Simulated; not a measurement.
A set of 12 reactions (group exchange), with CCSD(T)/CBS values in kJ/mol:

```csv
reaction,ΔE
`C[O][Ge]([O]C)([O]C)[Se]C` + `Cl[SiH](Cl)Cl` → `C[O][Ge]([O]C)([O]C)[Si](Cl)(Cl)Cl` + `C[SeH]`,62.3
`C[CH]([AlH2])[GeH3]` + `FCCF` → `FC[CH](F)[GeH3]` + `C[CH2][AlH2]`,25.8
`CB(C)OC=O` + `CF` → `CCF` + `CBOC=O`,33.2
`C[CH2][AlH][SeH]` + `CS[SiH3]` → `CS[SiH2][SeH]` + `C[CH2][AlH2]`,69.8
`C[Si](F)(F)C#N` + CH₄ → `C[Si](C)(F)C#N` + H–F,141.6
`[SiH3][GeH2][SiH2][GeH2][SiH2][GeH3]` + SiH₄ → `[SiH3][SiH2][GeH2][SiH2][GeH3]` + `[SiH3][GeH3]`,25.8
`[CH3][In]([F])[c]1ccccc1` + `CC(C)CF` → `[CH3][In]([F])[F]` + `CC(C)Cc1ccccc1`,-122.3
`B[Se][AlH][CH3]` + `CC` → `B[Se]CC` + `[CH3][AlH2]`,169.2
`C=NC[SeH]` + `[F][InH][Cl]` → `[F][In]([Cl])[SeH]` + `C=NC`,-150.9
`[SiH3]N1CSC1` + `[BH2][Al]([CH3])[CH3]` → `[CH3][Al]([CH3])[BH][SiH3]` + `C1NCS1`,48.0
`[AlH2][CH2][GeH3]` + `COC(N)O` → `N[CH](O)[GeH3]` + `CO[CH2][AlH2]`,131.3
`CS[SiH](O)O` + `C=C[SiH2]Cl` → `O[SiH](O)/C=C\[SiH2]Cl` + CH₃SH,62.5
```

Computed with an electronic-structure code on PBE0-D4/def2-TZVP structures; ΔE is electronic, products minus reactants. CBS: MP2 limit from def2 TZ/QZ plus the TZ coupled-cluster correction, frozen cores. This one scheme is used for every species. DFT in def2-TZVPP. Elements past krypton have def2 core potentials. For Ge, In, Se outer-core shells are correlated without core-valence functions, which leaves a few kJ/mol of doubt a bond. Scalar relativity is left out up to krypton. One conformer a species, not always the lowest. Close contacts that the SMILES don't draw, and that count in the energies: H···Al 1.94 Å in `B[Se][AlH][CH3]`.

Problem. Give the mean, mean absolute and largest difference (level minus CCSD(T)/CBS, kJ/mol) for: PBE-D4, r2SCAN-D4, PBE0-D4, ωB97X-V, B2PLYP, PBE, r2SCAN, PBE0, SCS-MP2/def2-TZVPP, CCSD/def2-TZVPP, CCSD(T)/def2-TZVPP, MP2/def2-QZVPP, MP2/CBS(def2), CCSD/CBS(def2). (Estimate.)

Solution. The program gave:
```json
{"level": "PBE-D4", "mean": "-4.7", "mean absolute": "6.6", "largest": "-16.9"}
{"level": "r2SCAN-D4", "mean": "-0.1", "mean absolute": "3.8", "largest": "-7.8"}
{"level": "PBE0-D4", "mean": "-2.4", "mean absolute": "4.0", "largest": "-11.0"}
{"level": "ωB97X-V", "mean": "-1.8", "mean absolute": "3.6", "largest": "-8.8"}
{"level": "B2PLYP", "mean": "-0.3", "mean absolute": "4.0", "largest": "10.1"}
{"level": "PBE", "mean": "-4.7", "mean absolute": "7.4", "largest": "-19.9"}
{"level": "r2SCAN", "mean": "0.0", "mean absolute": "4.2", "largest": "-8.4"}
{"level": "PBE0", "mean": "-2.3", "mean absolute": "4.8", "largest": "-13.6"}
{"level": "SCS-MP2/def2-TZVPP", "mean": "2.0", "mean absolute": "4.2", "largest": "11.3"}
{"level": "CCSD/def2-TZVPP", "mean": "0.8", "mean absolute": "3.6", "largest": "8.6"}
{"level": "CCSD(T)/def2-TZVPP", "mean": "0.9", "mean absolute": "2.9", "largest": "7.9"}
{"level": "MP2/def2-QZVPP", "mean": "2.5", "mean absolute": "3.5", "largest": "10.4"}
{"level": "MP2/CBS(def2)", "mean": "2.2", "mean absolute": "4.5", "largest": "10.0"}
{"level": "CCSD/CBS(def2)", "mean": "-0.1", "mean absolute": "1.2", "largest": "-2.7"}
```

The largest T1 diagnostic in the set is 0.016, for `[CH3][In]([F])[F]` (customary mark 0.02).

CCSD(T)/CBS is a level of theory with its own doubt, and the functionals carry their triple-zeta basis error, so these figures describe this set and don't rank the functionals.

Wall times of runs on species here (2 to 24 atoms): PBE-D4/def2-TZVPP single point (47 runs), 0.2 to 8 s each on 2 to 6 threads, plus one NVIDIA H100 GPU for 7 of the runs; r2SCAN-D4/def2-TZVPP single point (47 runs), 0.5 to 11 s each on 2 to 6 threads, plus one NVIDIA H100 GPU for 7 of the runs; wB97X-V/def2-TZVPP single point (47 runs), 0.4 to 12 s each on 2 to 6 threads, plus one NVIDIA H100 GPU for 7 of the runs; MP2/def2-QZVPP single point (39 runs), 3.3 to 34 s each on 2 to 6 threads, plus one NVIDIA H100 GPU for 7 of the runs; PBE0-D4/def2-TZVP relaxation (47 runs), 0.76 s to 2.5 min each on 2 to 6 threads, plus one NVIDIA H100 GPU for 7 of the runs; CCSD(T)/def2-TZVPP single point (47 runs), 0.25 s to 7.8 min each on 2 to 6 threads, plus one NVIDIA H100 GPU for 7 of the runs. They ran on various AMD EPYC, Arm Neoverse and Intel Xeon processors (where recorded). Some hosts and some GPUs were shared, and the program was a development build.
